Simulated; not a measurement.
All-electron atom: Cm+ in [Hg] 5f7 6p5 7s2 6d1 (not the ground configuration). Method: Dirac Kohn-Sham, exchange-only B88, spin-unpolarised, spherical densities, point nucleus; open shells are shared between the two j in proportion to 2j + 1; computed with a radial shooting solver on a logarithmic mesh with Libxc functionals.

X-ray form factor f0, the Fourier transform of the density (f0(0) = 95):

sin(theta)/lambda (1/angstrom)  f0 (electrons)
0.05                                    93.562
0.1                                     89.961
0.15                                    85.470
0.2                                     80.854
0.25                                    76.361
0.3                                     72.072
0.4                                     64.336
0.5                                     57.845
0.6                                     52.428
0.8                                     43.881
1                                       37.424
1.25                                    31.185
1.5                                     26.182
2                                       18.993

Run time: the run behind this took 0.25 s on one thread (processor not recorded).
